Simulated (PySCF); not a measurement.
B(OMe)(OSiH3)2, SMILES COB(O[SiH3])O[SiH3] (CH₉BO₃Si₂) (GFN2-xTB optimised geometry):

```
16

B     -0.380     0.538     0.000
O     -1.009     1.749     0.000
C     -2.410     1.898    -0.005
H     -2.885     1.219     0.708
H     -2.622     2.931     0.272
H     -2.812     1.697    -1.002
O      0.961     0.538     0.000
Si     2.224     1.549     0.009
H      2.173     2.439    -1.153
H      3.335     0.602    -0.062
H      2.228     2.329     1.248
O     -1.028    -0.632     0.005
Si    -2.225    -1.701     0.031
H     -3.335    -1.228    -0.805
H     -2.661    -1.826     1.424
H     -1.643    -2.931    -0.498
```

Method: PBE0/def2-TZVP in PySCF.

Q: What are the frontier orbital energies and the dipole moment?

A: HOMO-2 -8.83 eV, HOMO-1 -8.71 eV, HOMO -8.50 eV, LUMO 0.06 eV, LUMO+1 0.58 eV; dipole moment 1.67 D.

On the same geometry PBE/def2-TZVP run with PySCF gives HOMO-2 -7.38 eV, HOMO-1 -7.14 eV, HOMO -6.96 eV, LUMO -0.79 eV, LUMO+1 -0.29 eV; dipole moment 1.62 D.

Meta-Löwdin charges at PBE0/def2-TZVP: B1 0.58, O2 -0.41, C3 -0.12, H4 0.10, H5 0.13, H6 0.11, O7 -0.63, Si8 0.78, H9 -0.12, H10 -0.11, H11 -0.12, O12 -0.63, Si13 0.78, H14 -0.12, H15 -0.12, H16 -0.11.
